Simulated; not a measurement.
Reactions of dichlorosilane (DCS).

Calculated with an electronic-structure code (gas phase, PBE0-D4/def2-TZVP geometries, no zero-point term in ΔE). CCSD(T)/CBS is the MP2 limit (def2-TZVPP, def2-QZVPP) plus CCSD(T) − MP2 in def2-TZVPP, frozen cores. This one scheme is used for every species. def2 core potentials past Kr. For I, Se outer-core shells are correlated without core-valence functions, which leaves a few kJ/mol of doubt a bond. Scalar relativity is left out up to krypton. One conformer a species, not always the lowest.

Problem. Order these by ΔE at CCSD(T)/CBS, lowest first. (Estimate.)
A. dichlorosilane + `CCCCCCCO` → `OCC[SiH2]Cl` + `CCCCCCl`
B. dichlorosilane + `B[Se]C=C` → `B[Se][SiH2]Cl` + `C=CCl`
C. dichlorosilane + `CN[SiH3]` → `CN([SiH3])[SiH2]Cl` + HCl
D. dichlorosilane + `O[Si](O)(F)N[SiH2]F` → `O[Si](O)(F)N[SiH2]Cl` + `F[SiH2]Cl`
E. dichlorosilane + `ClCCI` → `Cl[SiH2]I` + `ClCCCl`

Solution. D (+1.0 kJ/mol), C (+20.5 kJ/mol), E (+35.8 kJ/mol), B (+63.4 kJ/mol), A (+108.6 kJ/mol).

Largest T1 diagnostic: 0.013, for `B[Se]C=C`.

Wall times of runs on species here: PBE0-D4/def2-TZVP vibrational analysis (9 runs), 1.5 s to 3.6 min each. They ran on 2 to 4 threads of various AMD EPYC, Arm Neoverse and Intel Xeon processors (where recorded). Some shared hosts; development build.
